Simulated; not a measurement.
He+, configuration 1s1. All-electron calculation, non-relativistic Kohn-Sham, r2SCAN, spin-unpolarised, spherical densities, point nucleus; meta-GGA in the generalised Kohn-Sham scheme; without spin polarisation the odd electron is poorly described. Program: a radial shooting solver on a logarithmic mesh with Libxc functionals.

X-ray form factor f0, the Fourier transform of the density (f0(0) = 1):

sin(theta)/lambda (1/angstrom),f0 (electrons)
0.05,0.985
0.1,0.942
0.15,0.876
0.2,0.796
0.25,0.708
0.3,0.619
0.4,0.457
0.5,0.329
0.6,0.235
0.8,0.121
1,0.066
1.25,0.033
1.5,0.018
2,0.006

Timing: the calculation behind this took 0.02 s on one thread (processor not recorded).
